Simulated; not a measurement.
## Molecular dynamics of C₂H₄AlNOS

The input (input.yaml):

```yaml
crystal:
  periodic: [false, false, false]
  atoms:
    - { symbol: "N", position_ang: [-0.062519, 0.808307, 2.452494] }
    - { symbol: C, position_ang: [0.059444, 0.520511, 1.162395] }
    - { symbol: O, position_ang: [-0.597772, -0.694516, 0.808939] }
    - { symbol: C, position_ang: [-0.505824, -1.090818, -0.624889] }
    - { symbol: Al, position_ang: [0.504748, 0.199811, -1.624019] }
    - { symbol: S, position_ang: [0.953734, 1.525986, -0.074729] }
    - { symbol: H, position_ang: [0.468694, 1.730335, 2.575419] }
    - { symbol: H, position_ang: [-1.552574, -1.215353, -0.972794] }
    - { symbol: H, position_ang: [-0.067552, -2.110771, -0.630697] }
    - { symbol: H, position_ang: [0.882721, 0.275308, -3.069218] }
basis:
  gaussian: { orbitals: STO-3G }
hamiltonian:
  xc: r2scan
md:
  timestep: 0.5
  n_steps: 250
  ensemble: nvt_nose_hoover
  temperature: 1000.0
  initial_velocities: maxwell_boltzmann
  seed: 721285
scf:
  lower_state_search: "off"
```

Command:

```bash
$ dft run input.yaml --threads 1 --pin off --max-ram 2048MiB --backend cpu --events-out ev --progress --plain --runs-dir out
```

It starts from a relaxed structure.

Output, in part (one step line in 9, the closing report, with atoms numbered from 0):

```
md step     0: t =     0.00 fs  T =  1000.0 K  F+E_penalty+E_count = -22832.92688565 eV  E_kin = 1.034080 eV  conserved = -22831.89280566 eV  (16 SCF iters)
md step     9: t =     4.50 fs  T =   428.3 K  F+E_penalty+E_count = -22832.33086575 eV  E_kin = 0.442876 eV  conserved = -22831.88820779 eV  (22 SCF iters)
md step    18: t =     9.00 fs  T =   430.9 K  F+E_penalty+E_count = -22832.33308675 eV  E_kin = 0.445622 eV  conserved = -22831.88882175 eV  (22 SCF iters)
md step    27: t =    13.50 fs  T =   534.4 K  F+E_penalty+E_count = -22832.43876563 eV  E_kin = 0.552575 eV  conserved = -22831.88997301 eV  (22 SCF iters)
md step    36: t =    18.00 fs  T =   306.6 K  F+E_penalty+E_count = -22832.19880603 eV  E_kin = 0.317046 eV  conserved = -22831.88830569 eV  (22 SCF iters)
md step    45: t =    22.50 fs  T =   488.0 K  F+E_penalty+E_count = -22832.38338096 eV  E_kin = 0.504661 eV  conserved = -22831.88965421 eV  (22 SCF iters)
md step    54: t =    27.00 fs  T =   705.1 K  F+E_penalty+E_count = -22832.60347938 eV  E_kin = 0.729161 eV  conserved = -22831.89145799 eV  (21 SCF iters)
md step    63: t =    31.50 fs  T =   471.5 K  F+E_penalty+E_count = -22832.35225386 eV  E_kin = 0.487596 eV  conserved = -22831.88908421 eV  (20 SCF iters)
md step    72: t =    36.00 fs  T =   525.5 K  F+E_penalty+E_count = -22832.39907445 eV  E_kin = 0.543406 eV  conserved = -22831.88853540 eV  (21 SCF iters)
md step    81: t =    40.50 fs  T =   748.6 K  F+E_penalty+E_count = -22832.61957107 eV  E_kin = 0.774074 eV  conserved = -22831.89016556 eV  (21 SCF iters)
md step    90: t =    45.00 fs  T =   329.8 K  F+E_penalty+E_count = -22832.17301560 eV  E_kin = 0.341040 eV  conserved = -22831.88656949 eV  (22 SCF iters)
md step    99: t =    49.50 fs  T =   575.5 K  F+E_penalty+E_count = -22832.41510460 eV  E_kin = 0.595091 eV  conserved = -22831.88736765 eV  (21 SCF iters)
md step   108: t =    54.00 fs  T =   520.6 K  F+E_penalty+E_count = -22832.34462016 eV  E_kin = 0.538303 eV  conserved = -22831.88875169 eV  (21 SCF iters)
md step   117: t =    58.50 fs  T =   382.8 K  F+E_penalty+E_count = -22832.19219634 eV  E_kin = 0.395890 eV  conserved = -22831.88881778 eV  (21 SCF iters)
md step   126: t =    63.00 fs  T =   602.7 K  F+E_penalty+E_count = -22832.40401137 eV  E_kin = 0.623280 eV  conserved = -22831.88962831 eV  (21 SCF iters)
md step   135: t =    67.50 fs  T =   703.5 K  F+E_penalty+E_count = -22832.49275490 eV  E_kin = 0.727455 eV  conserved = -22831.89128236 eV  (21 SCF iters)
md step   144: t =    72.00 fs  T =   518.7 K  F+E_penalty+E_count = -22832.28360442 eV  E_kin = 0.536418 eV  conserved = -22831.88972089 eV  (22 SCF iters)
md step   153: t =    76.50 fs  T =   528.9 K  F+E_penalty+E_count = -22832.27101423 eV  E_kin = 0.546905 eV  conserved = -22831.88742654 eV  (22 SCF iters)
md step   162: t =    81.00 fs  T =   673.4 K  F+E_penalty+E_count = -22832.39711472 eV  E_kin = 0.696325 eV  conserved = -22831.88803311 eV  (21 SCF iters)
md step   171: t =    85.50 fs  T =   472.7 K  F+E_penalty+E_count = -22832.16719391 eV  E_kin = 0.488836 eV  conserved = -22831.88645933 eV  (22 SCF iters)
md step   180: t =    90.00 fs  T =   674.8 K  F+E_penalty+E_count = -22832.35097060 eV  E_kin = 0.697787 eV  conserved = -22831.88858777 eV  (20 SCF iters)
md step   189: t =    94.50 fs  T =   594.3 K  F+E_penalty+E_count = -22832.24390694 eV  E_kin = 0.614570 eV  conserved = -22831.88916282 eV  (20 SCF iters)
md step   198: t =    99.00 fs  T =   615.8 K  F+E_penalty+E_count = -22832.24936463 eV  E_kin = 0.636766 eV  conserved = -22831.88918503 eV  (21 SCF iters)
md step   207: t =   103.50 fs  T =   675.9 K  F+E_penalty+E_count = -22832.28183124 eV  E_kin = 0.698975 eV  conserved = -22831.88911230 eV  (21 SCF iters)
md step   216: t =   108.00 fs  T =   519.6 K  F+E_penalty+E_count = -22832.09727561 eV  E_kin = 0.537321 eV  conserved = -22831.88743379 eV  (22 SCF iters)
md step   225: t =   112.50 fs  T =   580.3 K  F+E_penalty+E_count = -22832.13733785 eV  E_kin = 0.600033 eV  conserved = -22831.88556390 eV  (21 SCF iters)
md step   234: t =   117.00 fs  T =   537.2 K  F+E_penalty+E_count = -22832.06195113 eV  E_kin = 0.555535 eV  conserved = -22831.88413567 eV  (22 SCF iters)
md step   243: t =   121.50 fs  T =   741.2 K  F+E_penalty+E_count = -22832.24865095 eV  E_kin = 0.766482 eV  conserved = -22831.88733813 eV  (21 SCF iters)
md step   250: t =   125.00 fs  T =   663.6 K  F+E_penalty+E_count = -22832.15240356 eV  E_kin = 0.686241 eV  conserved = -22831.88836115 eV  (21 SCF iters)
Total energy: -22832.15240970 eV, -839.0661248677 hartree
Atom 0 at     0.162184     0.637030     2.510578 Å, force    -0.701865    -1.113237    -1.428689 eV/Å
Atom 1 at     0.059405     0.448247     1.181281 Å, force     0.504147     1.636530     0.711710 eV/Å
Atom 2 at    -0.861317    -0.511269     0.709281 Å, force    -0.208853     1.462755     2.142606 eV/Å
Atom 3 at    -0.434408    -1.136944    -0.513789 Å, force     0.974947    -0.660980    -1.502809 eV/Å
Atom 4 at     0.623723     0.158011    -1.613031 Å, force    -0.373186    -1.131716    -1.628436 eV/Å
Atom 5 at     0.846904     1.604616    -0.116821 Å, force    -0.136797    -0.654677     0.514886 eV/Å
Atom 6 at     0.787783     1.482279     2.644479 Å, force     0.284311     0.426978    -0.192738 eV/Å
Atom 7 at    -1.374952    -1.238989    -1.097281 Å, force    -0.070423    -0.861571     0.161467 eV/Å
Atom 8 at    -0.063537    -2.140234    -0.114599 Å, force    -0.175757     0.632864    -1.516978 eV/Å
Atom 9 at     0.805187     0.076707    -3.259463 Å, force    -0.096524     0.263055     2.738981 eV/Å
Dipole moment:     0.345422     0.026813    -0.842410 e Å
```

The run went to its last step. The conserved energy stayed within 0.93 meV per atom of its start (net change 0.44 meV per atom), so the integration is sound. The mean temperature of the second half is 39 % below the set value. A run of 0.12 ps of so small a system gives no equilibrium averages. Limits of this set-up: minimal basis.

The same pairs are bonded in the first frame and the last. Pairs count as bonded within 1.25 times the sum of covalent radii (0.12 Å more for H–H).

Last frame:

```xyz
10
Properties=species:S:1:pos:R:3
N 0.162 0.637 2.511
C 0.059 0.448 1.181
O -0.861 -0.511 0.709
C -0.434 -1.137 -0.514
Al 0.624 0.158 -1.613
S 0.847 1.605 -0.117
H 0.788 1.482 2.644
H -1.375 -1.239 -1.097
H -0.064 -2.140 -0.115
H 0.805 0.077 -3.260
```

Run time: 8.6 min on 1 thread of Intel(R) Xeon(R) Platinum 8488C (Sapphire Rapids), on a shared host, peak memory 0.12 GiB.
